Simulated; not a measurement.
Coupled-cluster diagnostics for Cu(pzH)F (C3H4CuFN2).

Geometry of the singlet (PBE-D4/def2-SVP):

```
atom   x (Å)   y (Å)   z (Å)
 Cu1   1.983   0.735  -1.355
  N2   0.540   0.226  -0.313
  C3   0.204   0.574   0.949
  C4  -0.993  -0.065   1.339
  C5  -1.373  -0.829   0.238
  N6  -0.430  -0.625  -0.722
  H7   0.843   1.266   1.508
  H8  -1.514   0.018   2.298
  H9  -2.227  -1.492   0.066
 H10  -0.377  -1.019  -1.662
 F11   3.343   1.213  -2.346
```

Correlated methods freeze 15 core orbitals.

(1) Estimate the CCSD(T) correlation energy, the shares of MP2 and (T), T1 and the reference's ⟨S²⟩ for: charge 0, singlet, own geometry in def2-SVP; charge 1, doublet, vertical in def2-SVP; and the rough time on 4 threads of Intel Xeon on a shared host.

## Answers

(1) 
```
                          state     basis  correlation (eV)  MP2 share (%)  (T) share (%)     T1  ⟨S²⟩ (pure)  wall time
charge 0, singlet, own geometry  def2-SVP           -34.867           97.6            3.9  0.023  0.00 (0.00)       25 s
    charge 1, doublet, vertical  def2-SVP           -32.402           94.4            3.6  0.027  0.75 (0.75)    2.1 min
```
Customary marks for T1 are 0.02 (closed shells), 0.045 (open shells) and about 0.05 (3d metals). T1 exceeds 0.02 in 2 of 2 rows and 0.045 in 0; the higher it lies, the less the single-reference result can be trusted.
